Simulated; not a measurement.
Reaction (formal exchange of groups at a C–Sn bond): `N#[C][Sn]([F])([F])[F]` + ethanol → `N#CCCO` + `[F][SnH]([F])[F]`

Program: an electronic-structure code. Geometries: PBE0-D4/def2-TZVP. ΔE: electronic, gas phase. CCSD(T)/CBS is the MP2 limit (def2-TZVPP, def2-QZVPP) plus CCSD(T) − MP2 in def2-TZVPP, frozen cores. DFT in def2-TZVPP. Elements past krypton have def2 core potentials. For Sn outer-core shells are correlated without core-valence functions, which leaves a few kJ/mol of doubt a bond. One conformer a species, not always the lowest.

`N#[C][Sn]([F])([F])[F]`:

```xyz
6

N    -1.175   -2.016    1.314
C    -0.672   -1.150    0.747
Sn    0.237    0.406   -0.265
F     1.662   -0.208   -1.324
F     0.925    1.684    0.927
F    -0.977    1.284   -1.399
```

`CCO`:

```xyz
9

C     0.532   -0.020   -0.742
C    -0.556    0.272    0.269
O    -0.670   -0.731    1.258
H     0.558    0.749   -1.518
H     0.364   -0.988   -1.219
H     1.517   -0.042   -0.265
H    -1.530    0.308   -0.224
H    -0.391    1.256    0.729
H     0.174   -0.804    1.711
```

`N#CCCO`:

```xyz
10

N     2.669    0.985    0.376
C     1.685    0.584   -0.063
C     0.423    0.079   -0.573
C    -0.643   -0.002    0.524
O    -1.874   -0.437    0.009
H     0.595   -0.910   -1.009
H     0.070    0.732   -1.375
H    -0.287   -0.644    1.339
H    -0.811    0.993    0.939
H    -1.828   -1.380   -0.165
```

`[F][SnH]([F])[F]`:

Z-matrix (Å, degrees):
```
Sn
F 1 1.891
F 1 1.891 2 105.0
F 1 1.891 2 105.0 3 110.4
H 1 1.682 2 113.7 3 -124.8
```

CCSD(T)/CBS gives -0.4 kcal/mol.

(1) Another level gave -3.9 kcal/mol. Which?
A. r2SCAN0-D4/def2-TZVPP
B. SCS-MP2/def2-TZVPP
C. LDA (SPW92)/def2-TZVPP
D. BLYP-D4/def2-TZVPP

Largest T1 diagnostic among the species: 0.015.

## Answers

(1) A. r2SCAN0-D4 -3.9, SCS-MP2/def2-TZVPP 0.2, BLYP-D4 -2.6, LDA (SPW92) -8.1 kcal/mol.

At CCSD(T), def2-SVP lies −1.3 kcal/mol from the extrapolated value and def2-TZVPP +0.3 kcal/mol. Leaving LDA and LC-ωPBE aside and taking each functional with its dispersion term where it has one, the values, not all of them listed here, spread over 2.4 kcal/mol, from PBE0-D4 to B2PLYP. LDA lies −4.2 kcal/mol from PBE without D4.

CCSD(T)/CBS has its own doubt, a few kJ/mol and more with outer-core shells, so smaller differences from it don't rank the levels.

Wall-clock times of runs on species here (5 to 10 atoms): BLYP-D4/def2-TZVPP single point (4 runs), 1 to 1.6 s each on 2 to 4 threads; LC-wPBE/def2-TZVPP single point, 2.1 s on 4 threads; r2SCAN0-D4/def2-TZVPP single point (4 runs), 2.5 to 4.2 s each on 2 to 4 threads; MP2/def2-QZVPP single point (3 runs), 6 to 17 s each on 2 threads; CCSD(T)/def2-QZVPP single point, 19 s on one NVIDIA H100 GPU, with 2 threads; PBE0-D4/def2-TZVP vibrational analysis (4 runs), 41 to 94 s each on 2 to 4 threads. They ran on AMD EPYC 7R13 or Arm Neoverse V1 (where recorded). Some hosts and some GPUs were shared, so the times are rough. The program was a development build.
